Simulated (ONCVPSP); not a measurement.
Pu ONCV: all-electron and pseudo phase curves

ONCVPSP 4.0.1 input, shortened (lines: element, Z, core and valence counts, functional; n l f; lmax; l rc ep ncon nbas qcut; lloc lpopt rc5 dvloc0; l nproj debl; icmod fcfact rcfact), PBE, scalar-relativistic:

```
  Pu 94.00   13    5        4      upf
    1    0    2.00
    2    0    2.00
    2    1    6.00
    3    0    2.00
    3    1    6.00
    3    2   10.00
    4    0    2.00
    4    1    6.00
    4    2   10.00
    4    3   14.00
    5    0    2.00
    5    1    6.00
    5    2   10.00
    5    3    6.00
    6    0    2.00
    6    1    6.00
    6    2    0.50
    7    0    1.50
    3
    0    2.20    0.00    3    7    6.00
    1    2.40    0.00    3    6    6.10
    2    4.00    0.00    5   10    3.10
    3    1.10    0.00    4    7   11.50
    4    5    1.05    0.00
    0    2    2.10
    1    2    1.40
    2    2    3.70
    3    2    2.90
    1    0.65    0.00
```

The phase is arctan(r·R′/R) of the radial function R(r), unwrapped; energies in Ha, scanned from -3 to 5 Ha. A pole is an energy at which the radial function vanishes at the test radius. The pseudo phase is shifted by a multiple of π to meet the all-electron one at the reference energy, and phase errors are pseudo minus all-electron; the curves can meet again beyond the range given. Levels narrower than the energy grid can be missing from the lists of poles. Where the grid stepped over a known ghost or core level, its pole and its step of π were put in at the level’s energy.

Q: For each channel, where are the poles, and over which energies does the pseudopotential scatter like the atom?

A:

| channel | radius (bohr) | reference energy (Ha) | poles, all-electron | poles, pseudo | unbroken range about the reference energy with phases within 0.05 rad | phase error 1 Ha above the reference energy (rad) |
| --- | --- | --- | --- | --- | --- | --- |
| s | 2.23 | -0.14 | -1.50, 4.18 | -1.50, 3.93 | below 4.8 | -0.004 |
| p | 2.44 | -0.81 | -0.39, 4.36 | -0.39, 4.25 | the whole range | -0.000 |
| d | 4.05 | -0.04 | 0.12, 1.51, 3.77 | -1.49, 0.17, 3.73, 3.98 | -0.1 to 0.1 | +2.501 |
| f | 1.12 | -0.06 | 4.31 | 4.31 | the whole range | +0.000 |

Note: ghosts flagged at negative energy: s at -337.7 eV, p at -101.4 eV, d at -40.4 eV; GHOST(+) flagged for d at 102.5 eV. A true bound ghost makes a file unfit for plane-wave use.

Phases in the p channel:

```
E (Ha)  all-electron  pseudo
 -2.98         1.327   1.327
 -2.54         1.286   1.286
 -2.10         1.213   1.213
 -1.66         1.040   1.040
 -1.22         0.158   0.157
 -0.78        -1.311  -1.311
 -0.34        -1.589  -1.589
  0.10        -1.724  -1.724
  0.54        -1.864  -1.864
  0.98        -2.136  -2.136
  1.42        -3.040  -3.042
  1.86        -4.106  -4.109
  2.30        -4.417  -4.420
  2.74        -4.541  -4.544
  3.18        -4.610  -4.613
  3.62        -4.656  -4.660
  4.06        -4.691  -4.697
  4.50        -4.722  -4.731
  4.94        -4.752  -4.768
```

The phases are scanned on a grid, which can step over a narrow ghost, so a range of agreement may be shorter than given.

Timing: the ONCVPSP run behind this needed 4.7 s (wall time) on one thread (processor not recorded).
